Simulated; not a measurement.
Reaction (silylene formation by 1,1-elimination): `C=C(F)[SiH](O)F` → `C=C(F)F` + `O[SiH]`

Computed with an electronic-structure code on PBE0-D4/def2-TZVP structures; ΔE is electronic, products minus reactants. CBS: MP2 limit from def2 TZ/QZ plus the TZ coupled-cluster correction, frozen cores. This one scheme is used for every species. Functionals use def2-TZVPP. HSE06 is defined as in plane-wave codes. Each species was taken in one conformer, which may not be the lowest.

`C=C(F)[SiH](O)F`:

Z-matrix (Å, degrees):
```
Si
O 1 1.627
C 1 1.871 2 110.2
F 1 1.593 2 111.4 3 -118.0
H 1 1.473 2 107.0 3 123.8
H 2 0.959 1 118.9 3 60.4
F 3 1.352 1 114.9 2 -168.1
C 3 1.324 1 125.7 2 13.1
H 8 1.084 3 121.8 1 179.0
H 8 1.082 3 119.5 1 -0.2
```

`C=C(F)F`:

```xyz
6

C    -0.509   -0.332    0.407
C     0.406    0.265   -0.324
F     0.248    0.649   -1.570
F     1.618    0.567    0.080
H    -0.283   -0.610    1.424
H    -1.480   -0.539   -0.017
```

`O[SiH]`:

```xyz
4

O    -0.555   -0.512   -0.184
Si    0.668    0.605   -0.137
H    -0.814   -0.775   -1.071
H     0.701    0.681    1.392
```

```
           level  ΔE (kcal/mol)  difference from CCSD(T)/CBS
       revPBE-D4           88.0                         -7.9
        PBE-QIDH           96.5                          0.6
            BLYP           83.2                        -12.7
            PBE0           90.7                         -5.2
           HSE06           90.6                         -5.3
   CCSD/def2-SVP           82.8                        -13.1
CCSD(T)/def2-SVP           82.6                        -13.3
   HF/def2-QZVPP           93.4                         -2.5
   MP2/CBS(def2)          101.2                          5.3
  CCSD/CBS(def2)           95.8                         -0.1
     CCSD(T)/CBS           95.9                            0
```

Largest T1 diagnostic among the species: 0.016.

Leaving LDA and LC-ωPBE aside and taking each functional with its dispersion term where it has one, the values, not all of them listed here, spread over 9.6 kcal/mol, from BLYP-D4 to r2SCAN0-D4. LDA lies +6.2 kcal/mol from PBE without D4. At CCSD(T), def2-SVP lies −13.3 kcal/mol from the extrapolated value and def2-TZVPP −3.0 kcal/mol.

CCSD(T)/CBS has its own doubt, a few kJ/mol and more with outer-core shells, so smaller differences from it don't rank the levels.

Wall-clock times of runs on species here (4 to 10 atoms): LC-wPBE/def2-TZVPP single point (2 runs), 0.4 to 3 s each on 4 threads; BLYP-D4/def2-TZVPP single point (3 runs), 0.3 to 2.3 s each on 2 to 4 threads; PBE-D4/def2-TZVPP single point (3 runs), 0.4 to 2.8 s each on 2 to 4 threads; CCSD(T)/def2-QZVPP single point, 8.5 s on 4 threads; MP2/def2-QZVPP single point (2 runs), 14 to 25 s each on 2 to 4 threads; PBE0-D4/def2-TZVP vibrational analysis (3 runs), 6 s to 2.7 min each on 2 to 4 threads. They ran on Arm Neoverse V1 or Arm Neoverse V2 (where recorded). Some hosts were shared with other jobs. The program was a development build.
